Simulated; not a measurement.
The same substitution along the group B, Al, Ga, In.

Computed with an electronic-structure code on PBE0-D4/def2-TZVP structures; ΔE is electronic, products minus reactants. CCSD(T)/CBS is the MP2 limit (def2-TZVPP, def2-QZVPP) plus CCSD(T) − MP2 in def2-TZVPP, frozen cores. This one scheme is used for every species. DFT in def2-TZVPP. def2 core potentials past Kr. For Ga, In outer-core shells are correlated without core-valence functions, which leaves a few kJ/mol of doubt a bond. Scalar relativity is left out up to krypton. One conformer a species, not always the lowest.

| reaction | PBE-D4 (kJ/mol) | MP2/CBS(def2) (kJ/mol) | CCSD(T)/def2-SVP (kJ/mol) | r2SCAN-D4 (kJ/mol) |
| --- | --- | --- | --- | --- |
| `C=CB(Cl)Cl` + HCl → `C=CCl` + `ClBCl` | 75 | 84 | 87 | 79 |
| `C=[CH][Al]([Cl])[Cl]` + HCl → `C=CCl` + `[Cl][AlH][Cl]` | 60 | 71 | 69 | 65 |
| `C=[CH][Ga]([Cl])[Cl]` + HCl → `C=CCl` + `[Cl][GaH][Cl]` | 50 | 68 | 63 | 53 |
| `C=[CH][In]([Cl])[Cl]` + HCl → `C=CCl` + `[Cl][InH][Cl]` | 36 | 56 | 49 | 38 |

Q: Give the CCSD(T)/CBS values in the same order. (Estimate.)

A: The calculation gave: 82, 71, 66, 52 kJ/mol.

Largest T1 diagnostic: 0.013, for `[Cl][InH][Cl]`.

Wall times of runs on species here (2 to 8 atoms): CCSD(T)/def2-SVP single point (10 runs), 0.1 to 6 s each; PBE0-D4/def2-TZVP vibrational analysis (9 runs), 1.5 s to 4.3 min each. They ran on 2 to 4 threads of various AMD EPYC, Arm Neoverse and Intel Xeon processors (where recorded). Some hosts were shared, and the program was a development build.
